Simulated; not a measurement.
The numbers below are computed, except where a source is named.
Task: The polonium ion Po+, [Hg] 6p3. Level of theory: non-relativistic Kohn-Sham, LDA (Slater exchange, Perdew-Wang correlation), spin-polarised, spherical densities, point nucleus (a radial shooting solver on a logarithmic mesh with Libxc functionals). Every spin shell is full or empty, so the densities are truly spherical. Functionals are evaluated on that one density, not self-consistently. Rank these orbital-free kinetic functionals by their error against the exact value of the orbitals, and give that value: Thomas-Fermi, TF + vW, TF + vW/9, TF + vW/5, revAPBEK, Perdew 92, LKT, DePristo-Kress.

Result: Exact: 20664.5 hartree. From best to worst, with 100 (|E| - |E exact|)/|E exact| (equal figures are ties): revAPBEK +0.19, DePristo-Kress -0.19, Perdew 92 -0.66, TF + vW/9 -0.67, TF + vW/5 +2.43, Thomas-Fermi -4.53, LKT +15.61, TF + vW +30.26.

The run behind this took 0.21 s of wall time on one thread (processor not recorded).
